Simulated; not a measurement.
Geometry (Å), basis def2-TZVPD:
```xyz
2

Tl     0.00000     0.00000    -0.45036
Cl     0.00000     0.00000     2.14583
```

Output of a run of the program:

```
WARN dft: RAYON_NUM_THREADS=1 ignored (pool sized by the plan → 1); use --threads N
Functional definition: wB97X-V
integrals: 0.05 GiB planned
780 factors; their error is unknown
integrals: 0.08 GiB planned
177 factors; integrals over basis functions are off by at most 4.0e-5 eV
mean field: 0.58 GiB planned
mean field evaluation 1: about -17211.9940 eV, gradient 7.8e0 eV
mean field evaluation 2: about -17212.3570 eV, gradient 7.0e0 eV
mean field evaluation 4: about -17212.5776 eV, gradient 5.3e-1 eV
mean field evaluation 8: about -17212.6338 eV, gradient 2.6e-2 eV
mean field evaluation 16: about -17212.6338 eV, gradient 1.3e-5 eV
mean field -17212.63379419 eV, -632.5526247942 hartree, gradient 1.3e-5 eV, S^2 2.015702; 3 other end points of the search recorded, 0 dependent functions left out
the calculation of the forces begins
reference -17212.63379464 eV, -632.5526248107 hartree; 20, 18 occupied and 82, 84 virtual orbitals, 780 factors
Total energy: -17212.63379464 eV, -632.5526248107 hartree
Atom 0 at    -0.000000    -0.000000    -0.450359 Å, force     0.000000    -0.000000     0.362935 eV/Å
Atom 1 at     0.000000     0.000000     2.145827 Å, force     0.000000    -0.000000    -0.362935 eV/Å
Dipole moment:    -0.000000     0.000000    -0.318504 e Å
```

Task: Write an input that produces this run.

Result: This is not unique; one that fits is 
Input:
```yaml
crystal:
  periodic: [false, false, false]
  atoms:
    - {symbol: Tl, position_ang: [-0.00000000, -0.00000000, -0.45035874]}
    - {symbol: Cl, position_ang: [0.00000000, 0.00000000, 2.14582694]}
basis:
  gaussian:
    orbitals: def2-TZVPD
hamiltonian:
  xc: {name: wB97X-V}
magnetization: {spin_polarized: true, initial_magnetization: 2}
output: {forces: true}
```
